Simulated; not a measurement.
Basis sets compared for Mo(NCO)F5 (MoCNOF5). The state is a singlet with charge 0. Geometry PBE-D4/def2-SVP. The program on 2 threads of AMD EPYC 7R13 on a shared host and a share (18 GiB) of an NVIDIA H100 80GB HBM3; times are rough, and most runs start from earlier orbitals.

```xyz
9

Mo   -0.763   -0.311    0.066
N     1.024    0.413   -0.087
C     2.153    0.876   -0.187
O     3.236    1.320   -0.281
F    -2.476   -1.003    0.213
F    -0.693   -0.941   -1.673
F    -0.894    0.293    1.811
F    -1.494    1.278   -0.539
F    -0.093   -1.925    0.677
```

In the def2 sets Mo takes a core potential; there is no spin–orbit coupling. LC-ωPBE has ω = 0.4 bohr⁻¹.

Binding counts from free atoms (Mo septet, N quartet, C triplet, O triplet, F doublet) in the same basis, without a counterpoise term.

```json
{"level": "PBE-D4/def2-SVP", "functions": "143", "energy (Eh)": "-734.6313", "HOMO (eV)": "-8.83", "LUMO (eV)": "-5.95", "binding per atom (eV)": "5.14", "wall time": "2 s"}
{"level": "PBE-D4/def2-TZVP", "functions": "288", "energy (Eh)": "-735.4507", "HOMO (eV)": "-8.92", "LUMO (eV)": "-6.04", "binding per atom (eV)": "4.97", "wall time": "11 s"}
{"level": "PBE0-D4/def2-SVP", "functions": "143", "energy (Eh)": "-734.5077", "HOMO (eV)": "-10.47", "LUMO (eV)": "-5.80", "binding per atom (eV)": "4.58", "wall time": "3.3 s"}
{"level": "PBE0-D4/def2-TZVP (with forces)", "functions": "288", "energy (Eh)": "-735.3314", "HOMO (eV)": "-10.44", "LUMO (eV)": "-5.76", "binding per atom (eV)": "4.47", "wall time": "17 s"}
{"level": "LC-ωPBE/def2-TZVP", "functions": "288", "energy (Eh)": "-735.6075", "HOMO (eV)": "-12.93", "LUMO (eV)": "-3.76", "binding per atom (eV)": "4.47", "wall time": "6 s"}
```

Q: Estimate the rows for PBE-D4/def2-TZVPD, PBE0-D4/def2-TZVPD, LC-ωPBE/def2-TZVPD.

A: 
```
             level  functions  energy (Eh)  HOMO (eV)  LUMO (eV)  binding per atom (eV)  wall time
 PBE-D4/def2-TZVPD        354    -735.4577      -8.91      -6.03                   4.97      4.9 s
PBE0-D4/def2-TZVPD        354    -735.3393     -10.41      -5.72                   4.48       12 s
LC-ωPBE/def2-TZVPD        354    -735.6172     -12.89      -3.70                   4.48       14 s
```
